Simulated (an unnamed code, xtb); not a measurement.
## Ranking isomers of CH4AgSSi

4 gas-phase structures of CH4AgSSi, found in a search over its isomers (lower ones may exist). Each was relaxed with GFN2-xTB; where two conformers were screened, the lower at r2SCAN-D4/def2-SVP//GFN2-xTB is listed:

A. `CS[SiH][Ag]`, a doublet
B. a doublet given by its coordinates
C. `C[Si](S)[Ag]`, a doublet
D. a doublet given by its coordinates

D (Å):

```yaml
atoms:
  - { symbol: C, position_ang: [1.0480, -0.5537, 1.7887] }
  - { symbol: Ag, position_ang: [-0.6234, -1.3590, -1.7257] }
  - { symbol: S, position_ang: [0.1244, -3.1035, -0.2550] }
  - { symbol: Si, position_ang: [-0.4496, -1.2791, 0.8273] }
  - { symbol: H, position_ang: [1.8678, -0.2808, 1.1302] }
  - { symbol: H, position_ang: [1.4214, -1.2954, 2.4903] }
  - { symbol: H, position_ang: [0.7581, 0.3268, 2.3531] }
  - { symbol: H, position_ang: [-1.4199, -1.7135, 1.8606] }
```

Close contacts (Å): C1–Si4 1.92, Ag2–S3 2.40, Ag2–Si4 2.56, S3–Si4 2.20, C1–H5 1.09, C1–H6 1.09, C1–H7 1.09, Si4–H8 1.48.

B (Å):

```xyz
8

C    -1.1051   -0.6626    1.0472
Ag   -1.9232    1.0520   -0.1246
S     0.1442    2.0811    0.6954
Si    0.4833    0.1815    1.6617
H    -0.9296   -1.5173    0.3920
H    -1.7974   -0.9395    1.8440
H     1.7250   -0.3965    1.1566
H     0.5562    0.3849    3.1056
```

Close contacts (Å): C1–Ag2 2.23, C1–Si4 1.90, Ag2–S3 2.45, S3–Si4 2.16, C1–H5 1.09, C1–H6 1.09, Si4–H7 1.46, Si4–H8 1.46.

Task: Estimate their order in r2SCAN-D4/def2-SVP//GFN2-xTB energy at these geometries, lowest first.

Result: Calculated order at r2SCAN-D4/def2-SVP//GFN2-xTB: D (0.0), C (1.3), B (48.3), A (49.0) kJ/mol. Less than 1 kcal/mol parts D and C; B and A, so the order within those pairs means little.

Energies above the lowest of each column, in kJ/mol; the last columns are at r2SCAN-D4/def2-SVP geometries (a dash: not run or not comparable):

```json
{"structure": "D", "GFN2-xTB": "0.0", "HF/STO-3G": "0.0", "r2SCAN-D4/def2-SVP//GFN2-xTB": "0.0", "r2SCAN-D4/def2-SVP": "0.0", "CCSD(T)/def2-SVP + ΔMP2/def2-TZVPP": "0.0"}
{"structure": "C", "GFN2-xTB": "9.0", "HF/STO-3G": "88.2", "r2SCAN-D4/def2-SVP//GFN2-xTB": "1.3", "r2SCAN-D4/def2-SVP": "30.9", "CCSD(T)/def2-SVP + ΔMP2/def2-TZVPP": "31.8"}
{"structure": "B", "GFN2-xTB": "52.1", "HF/STO-3G": "10.9", "r2SCAN-D4/def2-SVP//GFN2-xTB": "48.3", "r2SCAN-D4/def2-SVP": "72.5", "CCSD(T)/def2-SVP + ΔMP2/def2-TZVPP": "–"}
{"structure": "A", "GFN2-xTB": "13.2", "HF/STO-3G": "120.2", "r2SCAN-D4/def2-SVP//GFN2-xTB": "49.0", "r2SCAN-D4/def2-SVP": "79.2", "CCSD(T)/def2-SVP + ΔMP2/def2-TZVPP": "–"}
```

Every level run on D puts it lowest or level with the lowest. Flexible structures stand in one conformer each, not always the lowest. Frequencies (r2SCAN-D4/def2-SVP) were run for C, D alone. Open shells are spin-unrestricted, some with notable spin contamination. Atoms past krypton carry core potentials in the def2 sets, without spin–orbit terms. ΔMP2 is the change of the MP2 energy from the smaller to the larger basis.

Over these structures GFN2-xTB departs from r2SCAN-D4/def2-SVP//GFN2-xTB by 14.8 kJ/mol on average once a common shift is removed. The r2SCAN-D4/def2-SVP//GFN2-xTB energy: about 1.4 s on a shared host (unnamed code, xtb 6.7.1).

Hardware used for the timed runs behind this: 2 threads of AMD EPYC 9B45 (Zen 5). The machines were shared, and the unnamed code was a development build.
